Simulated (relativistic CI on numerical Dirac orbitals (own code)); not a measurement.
**One change at a time: Lv12+**

Base calculation: Dirac-Coulomb-Breit CI, orbitals from a KLI potential per configuration, QED by a radiative potential, unscaled Slater integrals.

CI space (outside the closed core [Xe] 4f14 5d10 5f14): 6s2.6p6.6d4, 6s2.6p6.6d3.7s, 6s2.6p6.6d3.6f, 6s2.6p5.6d5, 6s2.6p6.6d3.7p, 6s2.6p6.6d2.7s.7p, 6s2.6p6.6d2.6f.7s, 6s2.6p6.6d3.6g, 6s2.6p6.6d3.8s, 6s2.6p6.6d2.5g.7p, 6s2.6p6.6d2.7s2, 6s2.6p6.6d.6f.7s2, 6s2.6p6.6d.7s2.7p, 6s2.6p6.6d.6g.7s2, 6s2.6p6.6d.7s2.8s, 6p6.6d6, 6p5.6d7. Double excitations out of closed p, d and f shells are left out; levels of such configurations are missing from the list, as are those of other unlisted configurations, and high levels can miss mixing partners.

Variants: (1) configuration mixing switched off; (2) one mean potential for all configurations. Shifts of the energy above 6s2.6p6.6d4 3P_0, in cm⁻¹, for the lowest level and the first level of each name with at least 55 % of one term (blank where a level changes its place among those of its configuration and J or its character, or is not in the variant):

| Level | Base | Δ(1) | Δ(2) |
| --- | --- | --- | --- |
| 6s2.6p6.6d4 3P_0 | 0.0 | 0.0 | 0.0 |
| 6s2.6p6.6d4 5D_1 | 45764.1 | -354.6 | -163.1 |
| 6s2.6p6.6d4 5D_0 | 103599.1 | -448.7 | -307.5 |
| 6s2.6p6.6d4 3H_5 | 116712.6 | -830.2 | -301.5 |
| 6s2.6p6.6d4 3G_4 | 126935.3 | -522.7 | -295.1 |
| 6s2.6p6.6d4 3D_1 | 173781.9 | +397.4 | -427.0 |
| 6s2.6p6.6d4 3G_5 | 176372.3 | -377.2 | -442.2 |
| 6s2.6p6.6d4 1S_0 | 202502.6 | -368.7 | -361.7 |
| 6s2.6p6.6d4 1G_4 | 207436.3 | +825.6 | -390.7 |
| 6s2.6p6.6d4 1D_2 | 211090.1 | +1706.4 | -392.8 |
| 6s2.6p6.6d3.7s 5F_1 | 224034.2 | -1581.8 | -901.3 |
| 6s2.6p6.6d3.7s 5F_3 | 271657.8 | -1248.0 | -844.7 |
| 6s2.6p6.6d3.7s 3F_2 | 291284.9 | -1992.8 | -834.3 |
| 6s2.6p6.6d3.7s 3G_3 | 296771.6 | -2085.6 | -843.7 |

At this charge energies of transitions that change n are usually good to better than 1 %, and those within a shell (Δn = 0) to a few per cent. Terms inside the open d or f shell come out 10 to 20 % too wide with unscaled integrals. Levels and lines within the n = 5 or 6 shells can be off by up to 10 % or somewhat more, and those that change n by about 2 %, since core polarisation is missing.

Ionisation energy from the two ground configurations alone: base 203.973 eV.

LS names give the leading component of a level, which can be under half, so a name can repeat, a term be missing and a line seem to break the LS rules.

Timing: 3 timed runs behind this needed 2 to 4.8 s of wall time each, on one thread of Arm Neoverse N1. The hosts were shared, so the times are rough.
